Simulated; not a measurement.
Program: an electronic-structure code.

input.yaml

```yaml
crystal:
  lattice:
    - [0.0, 5.43, 5.43]
    - [5.43, 0.0, 5.43]
    - [5.43, 5.43, 0.0]
  atoms:
    - { symbol: Si, position: [0.01314155, 0.01306318, -0.0370823] }
    - { symbol: Si, position: [0.12703689, 0.12753105, 0.10750398] }
    - { symbol: Si, position: [-0.02407831, -0.0235064, 0.4765898] }
    - { symbol: Si, position: [0.10141144, 0.1017163, 0.60183087] }
    - { symbol: Si, position: [0.0172331, 0.49785662, -0.00206736] }
    - { symbol: Si, position: [0.16171679, 0.61206887, 0.11209169] }
    - { symbol: Si, position: [0.01329782, 0.46280385, 0.51305986] }
    - { symbol: Si, position: [0.12703504, 0.60740436, 0.62763541] }
    - { symbol: Si, position: [0.49738867, 0.01807794, -0.00209412] }
    - { symbol: Si, position: [0.61176695, 0.16295622, 0.11150861] }
    - { symbol: Si, position: [0.46245494, 0.01361537, 0.51335584] }
    - { symbol: Si, position: [0.6068301, 0.12762174, 0.6277253] }
    - { symbol: Si, position: [0.52278437, 0.52391341, 0.02406078] }
    - { symbol: Si, position: [0.64825214, 0.64905431, 0.14922314] }
    - { symbol: Si, position: [0.49736619, 0.49780107, 0.5182506] }
    - { symbol: Si, position: [0.61175214, 0.61139092, 0.66313805] }
    - { symbol: As, position: [0.81159485, 0.81300417, 0.31328864] }
magnetization:
  spin_polarized: true
basis:
  ecutwfc: 420.0
kpoints:
  mp_grid: { grid: [2, 2, 2] }
hamiltonian:
  xc: pbe
  pseudopotentials: { kind: paw, paw: { folder: soft_1 } }
scf:
  occupations: { method: gaussian, width: 0.02 }
  lower_state_search: "off"
  max_iter: 5
neb:
  images: 3
  f_tol: 0.05
  max_iterations: 8
  order_check: false
  spring: 50.0
  optimiser: fire
  final_atoms:
    - { symbol: Si, position: [-0.02352092, -0.02305997, 0.07116102] }
    - { symbol: Si, position: [0.12720118, 0.12784223, 0.1388331] }
    - { symbol: Si, position: [0.01324053, 0.01341035, 0.51179719] }
    - { symbol: Si, position: [0.10190086, 0.10216326, 0.69536978] }
    - { symbol: Si, position: [0.0175717, 0.49815901, -0.01255963] }
    - { symbol: Si, position: [0.12719884, 0.60763177, 0.13872655] }
    - { symbol: Si, position: [0.01282667, 0.4632787, 0.511723] }
    - { symbol: Si, position: [0.16185481, 0.61206407, 0.61447179] }
    - { symbol: Si, position: [0.49747242, 0.01827491, -0.01265869] }
    - { symbol: Si, position: [0.60721818, 0.1276704, 0.13852427] }
    - { symbol: Si, position: [0.46288177, 0.01305062, 0.51144038] }
    - { symbol: Si, position: [0.61157103, 0.16274947, 0.61441517] }
    - { symbol: Si, position: [0.49755905, 0.4980284, -0.01280032] }
    - { symbol: Si, position: [0.64835011, 0.64902248, 0.0546823] }
    - { symbol: Si, position: [0.52287702, 0.52374971, 0.43053412] }
    - { symbol: Si, position: [0.61213412, 0.61188218, 0.61419059] }
    - { symbol: As, position: [0.8121167, 0.81336332, 0.56315158] }
```

Launched with:

```bash
$ dft run input.yaml --threads 2 --pin off --max-ram 5120MiB --backend cpu --events-out ev --progress --plain --runs-dir out
```

**Question.** Does this input run?

**Answer.** No converged result was reached.

```
[...]
Error: did not converge after 5 iterations: dr2 = 2.36e-3 (threshold 1.00e-7), under the density mixer `msr1`, which `scf.mixing.algorithm: auto` chose by the deck's other keys (type `scf.mixing.algorithm: msr1` to keep it); raise `scf.max_iter`, which need not help a stalled SCF, or adjust the mixing (`scf.mixing`) or, under a smearing, its width (`scf.occupations.width`, in either direction: another width is another result); this run sums exchange and correlation on more points than the dense …
```

Time and hardware: the PBE path search behind this (17 atoms in its input) lasted 3.5 s of wall time on 2 threads of Arm Neoverse V1, with a peak memory of 0.68 GiB. The host was shared with other jobs. The program was a development build.
